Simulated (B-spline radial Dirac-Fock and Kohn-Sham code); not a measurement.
# How the binding energies of Fm²⁸⁺ add up

System: the Fm²⁸⁺ ion, configuration [Xe] 4f14 5d4; nuclear rms radius 5.8852 fm (A = 257).

The run's input, task.json:

```json
{"items": [{
  "Z": 100,
  "q": 28,
  "cfg": [[1, 0, 2], [2, 0, 2], [2, 1, 6], [3, 0, 2], [3, 1, 6], [3, 2, 10], [4, 0, 2], [4, 1, 6], [4, 2, 10], [4, 3, 14], [5, 0, 2], [5, 1, 6], [5, 2, 4]],
  "A": 257,
  "rrms": 5.8852,
  "do": ["binding"]
}]}
```

Run with: `python xray_run.py task.json out`

Model: Dirac-Fock (average of configuration) total-energy differences with a finite nucleus, the Breit interaction including its frequency dependence, and self-energy and vacuum-polarisation corrections. Program: a radial finite-basis atomic code. Electron correlation is not included. Energies are counted from the vacuum level.

All terms are in eV, carry their sign (relaxation lowers the binding energy) and add up to the binding energy; ⟨r⟩ is the mean radius of the orbital in the initial state.

```
subshell  −ε (Koopmans)  relaxation    Breit      QED  binding energy  ⟨r⟩ (bohr)
       K       143814.4      -99.01  -645.75  -346.17        142723.5       0.012
      L1        28587.0      -53.67   -84.21   -60.64         28388.5       0.049
      L2        27652.4      -60.17  -139.36    -7.47         27445.4       0.040
      L3        21800.2      -52.20   -69.09    -8.51         21670.4       0.051
      M1         8067.6      -25.68   -17.55   -14.21          8010.2       0.129
      M2         7640.2      -27.46   -29.21    -2.19          7581.4       0.121
      M3         6248.0      -23.30   -13.66    -2.38          6208.7       0.141
      M4         5589.2      -27.17   -12.64     0.91          5550.3       0.121
      M5         5323.4      -25.85    -8.49     0.28          5289.4       0.127
      N1         2746.9       -7.71    -4.53    -3.93          2730.7       0.278
      N2         2547.4       -7.98    -7.50    -0.52          2531.4       0.275
      N3         2161.1       -6.18    -3.14    -0.60          2151.2       0.311
      N4         1847.3       -6.68    -2.57     0.28          1838.3       0.305
      N5         1777.9       -6.18    -1.51     0.12          1770.3       0.315
      N6         1367.1       -7.22    -0.53     0.28          1359.6       0.296
      N7         1347.9       -6.94    -0.05     0.21          1341.1       0.301
      O1         1175.4       -1.15    -1.38    -1.17          1171.7       0.546
      O2         1084.4       -1.16    -2.16    -0.14          1080.9       0.557
      O3          969.8       -0.85    -0.90    -0.17           967.9       0.616
    O4,5          826.6       -0.72    -0.49     0.06           825.4       0.659
```

For the deepest level, K (1s), the Breit terms make up -0.452 % of the binding energy, QED -0.243 % and orbital relaxation -0.069 %.

Spin-orbit splittings: 2p 5775.0 eV, 3p 1372.7 eV, 3d 260.9 eV, 4p 380.2 eV, 4d 68.05 eV, 4f 18.55 eV, 5p 113.1 eV.

Going to the tabulated ground configuration of the next ion removes an electron from O4,5 (5d), computed at 825.4 eV. NIST lists 837 ± 4 eV as the ionisation energy of this species (theoretical), +11.59 eV from the computed value. Where a p, d or f shell is open in either ion the computed value averages over both j values and all terms, while the table refers to the lowest levels; that difference holds spin-orbit splitting (largest in heavy or highly charged ions), term energies where several electrons share open shells, and correlation, and it can reach 10 % or more.
